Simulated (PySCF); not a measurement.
# Heavy-atom effects in `[CH3][Cd][CH3]`, C₂H₆Cd

Geometry:
```json
{"atom": "Cd1", "x (Å)": "0.023", "y (Å)": "0.018", "z (Å)": "0.000"}
{"atom": "C2", "x (Å)": "-0.002", "y (Å)": "-0.014", "z (Å)": "2.213"}
{"atom": "H3", "x (Å)": "-0.438", "y (Å)": "0.902", "z (Å)": "2.613"}
{"atom": "H4", "x (Å)": "1.005", "y (Å)": "-0.110", "z (Å)": "2.618"}
{"atom": "H5", "x (Å)": "-0.593", "y (Å)": "-0.855", "z (Å)": "2.579"}
{"atom": "C6", "x (Å)": "0.005", "y (Å)": "0.017", "z (Å)": "-2.212"}
{"atom": "H7", "x (Å)": "-1.018", "y (Å)": "0.016", "z (Å)": "-2.590"}
{"atom": "H8", "x (Å)": "0.508", "y (Å)": "-0.867", "z (Å)": "-2.605"}
{"atom": "H9", "x (Å)": "0.510", "y (Å)": "0.895", "z (Å)": "-2.614"}
```

Calculated values (PySCF integrals, density fitting): GIAO shieldings, PBE/pcSseg-1 (x2c-TZVPall-2c with s functions decontracted on Cd), isolated molecule, Gaussian nuclear model, structure from GFN2-xTB. The geometry comes from tight binding, so the shape of the complex may be an artefact.

Equivalent atoms are averaged.

Isotropic shieldings, scalar-relativistic X2C:
```
            atoms  σ (ppm)
              Cd1     3203
            C2/C6    183.5
H3/H4/H5/H7/H8/H9    31.43
```

Problem. What does spin–orbit coupling add to each value?

Solution. 
```tsv
atoms	place against the nearest atom past Zn	spin change	σ, full (ppm)
Cd1	itself	+697	3899
C2/C6	bonded	-7.7	175.8
H3/H4/H5/H7/H8/H9	2 bonds away	-0.05	31.38
```

Spin change: spin–orbit X2C less spin-free X2C; at a heavy nucleus it also holds the spin-dependent field terms, which shield all compounds of the element alike (a few ppm at F already). Among H and C the largest spin change is at C2/C6 (bonded): deshielded by 7.7 ppm, so its chemical shift rises against a spin-free estimate.

Problem. How much does spin–orbit coupling lower the total energy, and what happens to the HOMO–LUMO gap?

Solution. With screened-nuclear spin–orbit coupling the energy falls by 17.3 eV, nearly all of it in the cores of the heavy atoms; the gap goes from 4.92 to 4.87 eV.

Time and hardware: of two timed runs behind this (inputs of 9 atoms), the shorter took 11 s of wall time and the longer 30 s, on one thread of Arm Neoverse V1. The hosts were shared, so the times are rough.
